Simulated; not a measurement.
The numbers below are computed, except where a source is named.
Species: Am III. Configuration: [Rn] 5f7 (the NIST ground configuration).

Code: a radial shooting solver on a logarithmic mesh with Libxc functionals. Model: scalar-relativistic Kohn-Sham, Slater X-alpha with alpha = 0.955, spin-unpolarised, spherical densities, finite nucleus; Fermi nuclear charge, rms radius 5.9048 fm.

Energy parts (eV):
| part | energy |
|---|---|
| total | -831264.54 |
| kinetic | 989648.10 |
| electron-nucleus | -2110301.44 |
| Hartree | 308035.26 |
| exchange | -18646.46 |

Orbitals (lengths in bohr, moments of r in powers of bohr; r(max) is where P^2 peaks):
| orbital | occ. | eigenvalue (eV) | <r^4> | r(max) | <r> | <r^2> |
|---|---|---|---|---|---|---|
| 1s | 2 | -125801.7 | 1.643e-07 | 0.007656 | 0.01300 | 0.0002385 |
| 2s | 2 | -23903.71 | 0.00002204 | 0.04588 | 0.05449 | 0.003540 |
| 2p | 6 | -19671.99 | 0.00002066 | 0.03952 | 0.05118 | 0.003214 |
| 3s | 2 | -6131.299 | 0.0007726 | 0.1300 | 0.1405 | 0.02263 |
| 3p | 6 | -4963.238 | 0.0009407 | 0.1334 | 0.1453 | 0.02453 |
| 3d | 10 | -3996.505 | 0.0007268 | 0.1091 | 0.1323 | 0.02044 |
| 4s | 2 | -1611.954 | 0.01524 | 0.2885 | 0.3027 | 0.1033 |
| 4p | 6 | -1229.335 | 0.02137 | 0.3096 | 0.3269 | 0.1213 |
| 4d | 10 | -860.5441 | 0.02637 | 0.3118 | 0.3380 | 0.1313 |
| 4f | 14 | -475.7028 | 0.02827 | 0.2684 | 0.3301 | 0.1270 |
| 5s | 2 | -376.6332 | 0.2604 | 0.5926 | 0.6214 | 0.4316 |
| 5p | 6 | -255.4835 | 0.4307 | 0.6591 | 0.7001 | 0.5499 |
| 5d | 10 | -132.2393 | 0.8512 | 0.7387 | 0.8137 | 0.7517 |
| 5f | 7 | -20.6825 | 7.293 | 0.9310 | 1.237 | 1.867 |
| 6s | 2 | -68.6895 | 6.211 | 1.251 | 1.365 | 2.082 |
| 6p | 6 | -39.8471 | 15.11 | 1.502 | 1.687 | 3.195 |

The highest occupied level is 5f at -20.683 eV. For comparison, the ionisation energy in NIST's Atomic Spectra Database is 21.7 eV (semi-empirical). In exact Kohn-Sham theory the highest level is minus the ionisation energy, but local and semilocal functionals leave it too shallow, through self-interaction and a potential that decays too fast; potentials with the right tail come closer.

Beside tabulated values, note that spin-unpolarised runs miss the spin-polarisation part of the exchange energy of open shells, and scalar-relativistic runs lack spin-orbit coupling.

Cost: the run behind this took 0.35 s of wall time on one thread (processor not recorded).
